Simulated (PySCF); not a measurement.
Screening by computed properties: pick the candidate that meets the target.

Each SMILES stands for a single optimised conformer of the isolated species, non-relativistic unless stated; the electronic structure was computed with PySCF and density fitting.

The conformers computed, where there is a choice (atom-mapped SMILES and torsion angles):
- `[O:1]=[C:2]([OH:3])[c:4]1[cH:5][c:6](=[O:7])[cH:8][cH:9][o:10]1`: O1–C2–C4–C5 0°, H–O3–C2–O1 0°
- `[CH:1]#[C:2][C@@H:3]1[CH:4]=[CH:5][C@@H:6]1[NH:7][CH:8]=[O:9]`: C5–C6–N7–C8 135°, C6–N7–C8–O9 -4°
- `[CH:1]#[C:2]/[CH:3]=[CH:4]/[C:5](=[O:6])[NH:7][CH:8]=[CH2:9]`: C3–C4–C5–O6 0°, C4–C5–N7–C8 180°, C5–N7–C8–C9 180°
- `[CH3:1][C+:2]([CH3:3])[CH2:4][F:5]`: C1–C2–C4–F5 -179°

The conformers of `PC1CCCCC1` aren't listed.

Question: Wanted: static isotropic polarisability below 90 au (CAM-B3LYP/def2-SVPD) and lowest singlet excitation below 5 eV (TDDFT CAM-B3LYP/def2-SVPD), at GFN2-xTB geometries. Which candidate meets both?
A. `O=C(O)c1cc(=O)cco1`
B. `C#C/C=C/C(=O)NC=C`
C. `PC1CCCCC1`
D. `C#C[C@@H]1C=C[C@@H]1NC=O`
E. `C[C+](C)CF`

Answer: A. Computed values:
```
                 species  static isotropic polarisability  lowest singlet excitation
              C[C+](C)CF                          46.8 au                    5.33 eV
      O=C(O)c1cc(=O)cco1                          83.0 au                    3.93 eV
C#C[C@@H]1C=C[C@@H]1NC=O                          87.4 au                    5.77 eV
               PC1CCCCC1                          94.3 au                    6.57 eV
       C#C/C=C/C(=O)NC=C                         109.3 au                    4.45 eV
```

Question: Wanted: electronic spatial extent ⟨r²⟩ about the centre of nuclear charge between 1300 bohr² and 1700 bohr² (CAM-B3LYP/def2-SVPD) and smallest rotational constant below 2 GHz (GFN2-xTB), at GFN2-xTB geometries. Which candidate meets both?
A. `C[C+](C)CF`
B. `O=C(O)c1cc(=O)cco1`
C. `C#C[C@@H]1C=C[C@@H]1NC=O`
D. `O=C(NC=C)/C=C/C#C`

Answer: B. Computed values:
| species | electronic spatial extent ⟨r²⟩ about the centre of nuclear charge | smallest rotational constant |
| --- | --- | --- |
| C[C+](C)CF | 457 bohr² | 2.711 GHz |
| C#C[C@@H]1C=C[C@@H]1NC=O | 1212 bohr² | 0.960 GHz |
| O=C(O)c1cc(=O)cco1 | 1436 bohr² | 0.729 GHz |
| O=C(NC=C)/C=C/C#C | 1867 bohr² | 0.569 GHz |

Question: Wanted: HOMO energy between -13 eV and -8.9 eV (CAM-B3LYP/def2-SVPD) and HOMO–LUMO gap below 9.6 eV (CAM-B3LYP/def2-SVPD), at GFN2-xTB geometries. Which candidate meets both?
A. `C[C+](C)CF`
B. `C#C/C=C/C(=O)NC=C`
C. `C#C[C@@H]1C=C[C@@H]1NC=O`
D. `O=C(O)c1cc(=O)cco1`
E. `PC1CCCCC1`

Answer: D. Computed values:
| species | HOMO energy | HOMO–LUMO gap |
| --- | --- | --- |
| C[C+](C)CF | -17.07 eV | 9.25 eV |
| O=C(O)c1cc(=O)cco1 | -9.04 eV | 7.66 eV |
| C#C[C@@H]1C=C[C@@H]1NC=O | -8.80 eV | 9.57 eV |
| PC1CCCCC1 | -8.45 eV | 9.68 eV |
| C#C/C=C/C(=O)NC=C | -8.10 eV | 6.97 eV |

Run times: 5 timed runs behind this (TDDFT CAM-B3LYP/def2-SVPD; inputs of 13 to 20 atoms) took 45 s to 2.3 min of wall time each (median 92 s), on one thread of Arm Neoverse V1 or Intel Xeon at 2.5 GHz (where recorded). Some hosts were shared with other jobs.
